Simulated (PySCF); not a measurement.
Lowest triplet excitation (TDA) (eV) of eight silicon and germanium compounds: TDA-PBE beside TDA-PBE0, computed with PySCF for isolated molecules in the bases named; differences from unrounded values. The eight are the first of their class met in an unordered collection, after screening for sound electronic states; none was chosen by its value. Each molecule has one DFT geometry for both levels.

| molecule | basis | TDA-PBE0 | TDA-PBE | difference |
|---|---|---|---|---|
| SiH2Br2, SMILES Br[SiH2]Br | def2-SVPD | 5.91 | [?] | [?] |
| C2H5FO2Si, SMILES CC(=O)O[SiH2]F | def2-SVPD | 5.27 | 5.02 | -0.25 |
| C2H10OSi3, SMILES O[C@@H]1C[Si@H]([SiH3])[SiH2]1 | def2-SVPD | 4.90 | 4.59 | -0.32 |
| CH4Cl2Ge, SMILES [Cl][GeH]([CH3])[Cl] | def2-SVPD | 6.28 | [?] | [?] |
| CH₈O₂Si₃, SMILES C[Si@H]1O[SiH2][Si@@H]1O | def2-SVPD | 3.90 | 3.66 | -0.24 |
| C2H8FNSi2, SMILES F[C@H]([SiH3])/N=C\[SiH3] | def2-SVPD | 3.59 | [?] | [?] |
| Si(All)(F)(H)2 (C₃H₇FSi), SMILES C(C=C)[SiH2]F | def2-SVPD | 4.13 | 4.21 | 0.08 |
| C2H10OSi3, SMILES C1[SiH2]O[C@@H]([SiH2]1)[SiH3] | def2-SVPD | 5.78 | 5.09 | -0.69 |

Problem. Fill in the missing entries. (The exact figures need the calculation; the answer reports its results.)

Solution. 
- SiH2Br2, SMILES Br[SiH2]Br, TDA-PBE: 5.41
- SiH2Br2, SMILES Br[SiH2]Br, difference: -0.50
- C2H8FNSi2, SMILES F[C@H]([SiH3])/N=C\[SiH3], TDA-PBE: 3.44
- C2H8FNSi2, SMILES F[C@H]([SiH3])/N=C\[SiH3], difference: -0.14
- CH4Cl2Ge, SMILES [Cl][GeH]([CH3])[Cl], TDA-PBE: 5.68
- CH4Cl2Ge, SMILES [Cl][GeH]([CH3])[Cl], difference: -0.60

TDA-PBE lies below TDA-PBE0 in 7 and above it in 1 of the eight; the mean signed difference is -0.33 and the largest -0.69 eV.
